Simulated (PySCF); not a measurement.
## Indirect couplings

Geometry:
| atom | x (Å) | y (Å) | z (Å) |
| --- | --- | --- | --- |
| Ga1 | -0.049 | -0.057 | -0.853 |
| C2 | 0.111 | 0.066 | 1.392 |
| O3 | 0.186 | 0.110 | 2.508 |
| F4 | 1.662 | -0.048 | -1.182 |
| F5 | -0.955 | 1.415 | -1.067 |
| F6 | -0.892 | -1.582 | -0.868 |

Indirect spin–spin couplings were computed at PBE/pcJ-1 (pcSseg-1 on Ga) (PySCF 2.14.0 with density-fitted response routines) on a PBE0-D3(BJ)/def2-SVP structure, for the isolated molecule, without vibrational or relativistic corrections. Couplings are averaged over pairs made equivalent by symmetry, fast rotation or ring inversion, so a value needn't be that of the named pair in this geometry, while other rotamers aren't included; one pair stands for each set, and the list holds those of at least 1.5 Hz over up to four bonds.

Isotopes: ¹³C, ¹⁷O, ¹⁹F. Couplings to quadrupolar nuclei such as 17O and 33S are rarely resolved in practice.

```csv
pair,bonds,J (Hz)
"C2, O3",1,?
"C2, F4",2,22.8
"F4, F5",2,?
```

Estimate the withheld couplings, with signs.

Results:


- ¹J(C2,O3) = 24.4 Hz (bond length 1.119 Å)
- ²J(F4,F5) = -135.9 Hz

Relativistic effects of the heavier atoms present are left out.

The PBE/pcJ-1 Ga:pcSseg-1 indirect spin-spin coupling run behind this (6 atoms in its input) took 16 s (wall time) on one thread of Arm Neoverse V2, with a peak memory of 0.6 GiB. The host was shared with other jobs, which can slow a run.
